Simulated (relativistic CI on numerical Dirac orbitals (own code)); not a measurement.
Radial Dirac CI calculation of Co19+.

Command:

```sh
python run_levels.py task.json out
```

Input:

```
atom Co  Z=27  charge=19  electrons=8
nucleus A=59  rms_radius_fm=4.1663
hamiltonian dirac-coulomb  breit=on  qed=on  c_scale=1
orbitals kli  potential=per-configuration
slater_scale 1
correlation none
mixing on
grid step=0.0125 r_max=5.5
scf mixing=0.4 start=thomas-fermi max_iterations=150 tolerance=2e-08 node_fill=0.05
configurations
  [He] 2s2 2p4
end
```

Output:

```
SCF 1: [He] 2s2 2p4
 iter      energy (Ha)   residual   last orbital (Ha)
    1     -1133.468343   2.47e+00    -50.71733
    2     -1138.104765   1.35e+00    -54.26351
    3     -1140.289602   2.03e-02    -59.25134
    4     -1140.289875   4.82e-03    -59.17190
    5     -1140.289798   1.60e-04    -59.13761
    6     -1140.289795   5.10e-06    -59.13890
    7     -1140.289795   7.53e-07    -59.13885
    8     -1140.289795   3.21e-09    -59.13886
orbital energies (Ha): 1s -313.8391  2s -63.3311  2p1/2 -59.7528  2p3/2 -59.1389
configuration averages (Ha): Dirac-Coulomb, Breit, QED
  2p4                          -1140.289795    0.428888    0.354160
levels: no., configuration, term, J, E (cm-1), weight
   1 2p4                    3P   2                0.0  0.89
   2 2p4                    3P   0            90959.4  0.81
   3 2p4                    3P   1           107164.5  1.00
   4 2p4                    1D   2           190943.1  0.89
   5 2p4                    1S   0           393054.7  0.81
lowest total energy -1140.041430 Ha
end: converged
```

Against the reference input this run has: nuclear radius 4.1663 fm, start potential thomas-fermi. The reference run ends at -1140.042432 Ha with Breit and QED terms. With a changed speed of light or nuclear radius the levels are not those of the real ion, and the QED model is not rescaled.
